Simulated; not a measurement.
Results of a calculation; reference values are marked as such.
Bh4+, 103 electrons, occupied as [Rn] 5f14 6d1 7p2 (not the ground configuration).

Level of theory: scalar-relativistic Kohn-Sham, r2SCAN, spin-polarised, spherical densities, finite nucleus; open shells are filled with parallel spins first (spin-orbit coupling, left out, can overturn this in heavy ions); meta-GGA in the generalised Kohn-Sham scheme; Fermi nuclear charge, rms radius 5.97 fm (estimated from 0.836 A^(1/3) + 0.57 fm) (a radial shooting solver on a logarithmic mesh with Libxc functionals).

Energy parts (hartree):
part                        energy
total                  -41480.6751
kinetic                 52911.0785
electron-nucleus      -108578.3521
Hartree                 14809.8458
exchange-correlation     -623.2472

Orbitals (lengths in bohr, moments of r in powers of bohr; r(90%) holds 90 % of the orbital's charge):
| orbital | occ. | eigenvalue (hartree) | <r^4> | r(90%) |
|---|---|---|---|---|
| 1s up | 1 | -6250.632 | 8.311e-08 | 0.0202 |
| 1s down | 1 | -6250.630 | 8.311e-08 | 0.0202 |
| 2s up | 1 | -1247.475 | 0.00001044 | 0.0707 |
| 2s down | 1 | -1247.472 | 0.00001044 | 0.0707 |
| 2p up | 3 | -967.1176 | 0.00001161 | 0.0725 |
| 2p down | 3 | -967.1150 | 0.00001161 | 0.0725 |
| 3s up | 1 | -331.8595 | 0.0003685 | 0.172 |
| 3s down | 1 | -331.8588 | 0.0003685 | 0.172 |
| 3p up | 3 | -256.3190 | 0.0005120 | 0.187 |
| 3p down | 3 | -256.3183 | 0.0005120 | 0.187 |
| 3d up | 5 | -205.7263 | 0.0004085 | 0.177 |
| 3d down | 5 | -205.7247 | 0.0004085 | 0.177 |
| 4s up | 1 | -93.79187 | 0.006953 | 0.355 |
| 4s down | 1 | -93.78951 | 0.006953 | 0.355 |
| 4p up | 3 | -69.24354 | 0.01072 | 0.397 |
| 4p down | 3 | -69.24165 | 0.01072 | 0.397 |
| 4d up | 5 | -49.87677 | 0.01310 | 0.419 |
| 4d down | 5 | -49.87438 | 0.01310 | 0.419 |
| 4f up | 7 | -31.23630 | 0.01242 | 0.415 |
| 4f down | 7 | -31.23387 | 0.01242 | 0.415 |
| 5s up | 1 | -24.44833 | 0.1069 | 0.701 |
| 5s down | 1 | -24.44118 | 0.1069 | 0.701 |
| 5p up | 3 | -16.46154 | 0.1881 | 0.808 |
| 5p down | 3 | -16.45612 | 0.1881 | 0.808 |
| 5d up | 5 | -9.57154 | 0.3382 | 0.938 |
| 5d down | 5 | -9.56636 | 0.3375 | 0.938 |
| 5f up | 7 | -3.22458 | 1.107 | 1.26 |
| 5f down | 7 | -3.21262 | 1.080 | 1.25 |
| 6s up | 1 | -5.50948 | 2.102 | 1.48 |
| 6s down | 1 | -5.49028 | 2.089 | 1.48 |
| 6p up | 3 | -3.46106 | 4.993 | 1.84 |
| 6p down | 3 | -3.42887 | 4.825 | 1.82 |
| 6d up | 1 | -1.79080 | 18.81 | 2.58 |
| 6d down | 0 | -1.71851 | 16.55 | 2.50 |
| 7p up | 2 | -1.22920 | 111.3 | 3.98 |

The highest occupied level is 7p up at -33.448 eV. The configuration is held as typed, so some empty levels lie below it. The density falls to 0.001 e/bohr^3 at r = 4.26 bohr. The electron density at the nucleus is 2.566e+07 e/bohr^3 (large components only).

Timing: the calculation behind this took 0.27 s on one thread (processor not recorded).
